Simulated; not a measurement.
Species: Au+. Configuration: [Xe] 4f14 5d10 (the NIST ground configuration).

Method: scalar-relativistic Kohn-Sham, BLYP, spin-unpolarised, spherical densities, point nucleus; computed with a radial shooting solver on a logarithmic mesh with Libxc functionals.

Energy parts (hartree):
total: -19012.5360
kinetic: 21279.4312
electron-nucleus: -47289.7747
Hartree: 7360.8648
exchange-correlation: -363.0572

Orbitals (lengths in bohr, moments of r in powers of bohr):
orbital,occ.,eigenvalue (hartree),<1/r>
1s,2,-2969.527,95.83
2s,2,-524.1898,22.46
2p,6,-453.1473,19.97
3s,2,-123.9508,8.326
3p,6,-103.3509,7.592
3d,10,-81.36402,7.146
4s,2,-27.13710,3.568
4p,6,-20.38394,3.221
4d,10,-12.28313,2.886
5s,2,-4.29628,1.461
4f,14,-3.29023,2.462
5p,6,-2.50946,1.237
5d,10,-0.56031,0.8375

The highest occupied level is 5d at -15.247 eV. Summed over all electrons, <r^2> = 48.62 bohr^2, which gives a Langevin (diamagnetic) susceptibility term of -38.5 x 10^-6 cm^3/mol.

Cost: the calculation behind this took 0.21 s on one thread (processor not recorded).
